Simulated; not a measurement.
Reaction (formal exchange of groups at the Si–Si bond): `[F][GeH2][SiH2][SiH3]` + CH₄ → `C[SiH2][GeH2][F]` + SiH₄

Isolated molecules relaxed with PBE0-D4/def2-TZVP; ΔE leaves out vibrations. CCSD(T)/CBS adds triple-zeta CCSD(T) − MP2 to the extrapolated MP2 energy (def2 sets, frozen cores). This one scheme is used for every species. DFT in def2-TZVPP. B3LYP here is the variant with VWN-RPA as its local correlation; programs differ in this. For Ge outer-core shells are correlated without core-valence functions, which leaves a few kJ/mol of doubt a bond. Scalar relativity is left out up to krypton. Each species was taken in one conformer, which may not be the lowest.

```json
{"level": "PBE-D4", "ΔE (kcal/mol)": "6.3", "difference from CCSD(T)/CBS": "2.8"}
{"level": "r2SCAN-D4", "ΔE (kcal/mol)": "4.7", "difference from CCSD(T)/CBS": "1.2"}
{"level": "PBE0-D4", "ΔE (kcal/mol)": "5.6", "difference from CCSD(T)/CBS": "2.1"}
{"level": "B3LYP-D4", "ΔE (kcal/mol)": "3.9", "difference from CCSD(T)/CBS": "0.4"}
{"level": "ωB97X-V", "ΔE (kcal/mol)": "3.4", "difference from CCSD(T)/CBS": "-0.1"}
{"level": "ωB97M-V", "ΔE (kcal/mol)": "2.3", "difference from CCSD(T)/CBS": "-1.2"}
{"level": "B2PLYP", "ΔE (kcal/mol)": "2.9", "difference from CCSD(T)/CBS": "-0.6"}
{"level": "PBE", "ΔE (kcal/mol)": "5.9", "difference from CCSD(T)/CBS": "2.4"}
{"level": "r2SCAN", "ΔE (kcal/mol)": "4.6", "difference from CCSD(T)/CBS": "1.1"}
{"level": "PBE0", "ΔE (kcal/mol)": "5.2", "difference from CCSD(T)/CBS": "1.7"}
{"level": "B3LYP", "ΔE (kcal/mol)": "3.3", "difference from CCSD(T)/CBS": "-0.2"}
{"level": "HF/def2-TZVPP", "ΔE (kcal/mol)": "1.1", "difference from CCSD(T)/CBS": "-2.4"}
{"level": "MP2/def2-TZVPP", "ΔE (kcal/mol)": "2.3", "difference from CCSD(T)/CBS": "-1.2"}
{"level": "SCS-MP2/def2-TZVPP", "ΔE (kcal/mol)": "1.8", "difference from CCSD(T)/CBS": "-1.7"}
{"level": "CCSD/def2-TZVPP", "ΔE (kcal/mol)": "2.9", "difference from CCSD(T)/CBS": "-0.6"}
{"level": "CCSD(T)/def2-TZVPP", "ΔE (kcal/mol)": "3.3", "difference from CCSD(T)/CBS": "-0.2"}
{"level": "HF/def2-QZVPP", "ΔE (kcal/mol)": "0.9", "difference from CCSD(T)/CBS": "-2.6"}
{"level": "MP2/def2-QZVPP", "ΔE (kcal/mol)": "2.3", "difference from CCSD(T)/CBS": "-1.2"}
{"level": "SCS-MP2/def2-QZVPP", "ΔE (kcal/mol)": "1.8", "difference from CCSD(T)/CBS": "-1.7"}
{"level": "HF/CBS(def2)", "ΔE (kcal/mol)": "0.9", "difference from CCSD(T)/CBS": "-2.6"}
{"level": "MP2/CBS(def2)", "ΔE (kcal/mol)": "2.5", "difference from CCSD(T)/CBS": "-1.0"}
{"level": "CCSD/CBS(def2)", "ΔE (kcal/mol)": "3.1", "difference from CCSD(T)/CBS": "-0.4"}
{"level": "CCSD(T)/CBS", "ΔE (kcal/mol)": "3.5", "difference from CCSD(T)/CBS": "0"}
```

Largest T1 diagnostic among the species: 0.013.

In def2-TZVPP, CCSD(T) changes the Hartree–Fock value by +2.2 kcal/mol (the triples alone add +0.4 kcal/mol) and MP2 changes it by +1.2 kcal/mol.

CCSD(T)/CBS has its own doubt, a few kJ/mol and more with outer-core shells, so smaller differences from it don't rank the levels.

Wall times of runs on species here (5 to 11 atoms): PBE-D4/def2-TZVPP single point (4 runs), 0.3 to 2.3 s each on 2 to 4 threads; B3LYP-D4/def2-TZVPP single point (4 runs), 0.4 to 4.3 s each on 2 to 4 threads; B97M-V/def2-TZVPP single point (3 runs), 1 to 10 s each on 2 to 4 threads; CCSD(T)/def2-QZVPP single point (2 runs), 4.8 to 12 s each on 2 threads; MP2/def2-QZVPP single point (2 runs), 8.5 to 20 s each on 4 threads; CCSD(T)/def2-TZVPP single point (4 runs), 0.55 s to 2.6 min each on 2 to 4 threads. They ran on AMD EPYC 9R45 or Arm Neoverse V2 (where recorded). Some hosts were shared with other jobs. The program was a development build.
